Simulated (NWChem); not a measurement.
```json
[
 {"": "A", "SMILES": "N1=CO[Si@@H]1C", "formula": "C2H5NOSi", "geometry optimised at": "B3LYP/6-31G* (spherical d)"},
 {"": "B", "SMILES": "F/C=C(/F)[SiH3]", "formula": "C2H4F2Si", "geometry optimised at": "B3LYP/6-31G* (spherical d)"},
 {"": "C", "SMILES": "FC(F)=C[SiH3]", "formula": "C2H4F2Si", "geometry optimised at": "B3LYP/6-31G* (spherical d)"},
 {"": "D", "SMILES": "C1=CO[Si@H]1N", "formula": "C2H5NOSi", "geometry optimised at": "B3LYP/6-31G* (spherical d)"}
]
```

Rank by dipole moment, lowest first, as NWChem gives it at PBE0/def2-TZVP. Flexible species stand in one conformer each, which need not be the lowest.

B (0.21 D), C (0.90 D), D (1.53 D), A (1.93 D)
